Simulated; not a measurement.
Species: Po+. Configuration: [Hg] 6p2 7p1 (not the ground configuration). All-electron calculation, scalar-relativistic Kohn-Sham, PBEsol, spin-polarised, spherical densities, finite nucleus; open shells are filled with parallel spins first (spin-orbit coupling, left out, can overturn this in heavy ions); Fermi nuclear charge, rms radius 5.5628 fm. Program: a radial shooting solver on a logarithmic mesh with Libxc functionals.

Normalised radial functions P(r) = r R(r), r in bohr:

```
   r/bohr * 5d down, o 6s down, + 7p up (the largest magnitude, 0.992, reaches the edge; | marks zero, & curves that meet)
  0.00115                             &o
 0.001609                             & o
 0.002233                             & o
   0.0031                             & o
 0.004304                             & o
 0.006022                             &  o
  0.00836                             & o
  0.01161                             *+o
  0.01611                             |&
  0.02254                            o|&
   0.0313                          o  |+*
  0.04344                         o   |+   *
  0.06031                           o +      *
  0.08439                            +| o       *
   0.1172                           + |     o  *
   0.1626                            +|  &
   0.2258                     *  o    |+
   0.3159              *      o       | +
   0.4386                      *      + o
   0.6088                          +  |           &
   0.8451                          +  |     o                    *
    1.173                 o           |+                         *
    1.642      o                      |     +          *
    2.279          o                  |    + *
    3.164                    o      + | *
    4.392                   +       o *
    6.146                +            &
    8.531                     +       &
    11.84                           + &
    16.44                             &
```

5d down: eigenvalue -46.416 eV, 2 radial nodes at r = 0.177, 0.500 bohr, <r> = 1.16 bohr, 90 % of the charge inside 1.73 bohr. 6s down: eigenvalue -28.424 eV, 5 radial nodes at r = 0.0180, 0.0727, 0.187, 0.419, 0.954 bohr, <r> = 1.96 bohr, 90 % of the charge inside 2.82 bohr. 7p up: eigenvalue -5.037 eV, 5 radial nodes at r = 0.0671, 0.192, 0.452, 1.08, 2.98 bohr, <r> = 6.28 bohr, 90 % of the charge inside 8.78 bohr.

Time and hardware: the run behind this took 0.32 s on one thread (processor not recorded).
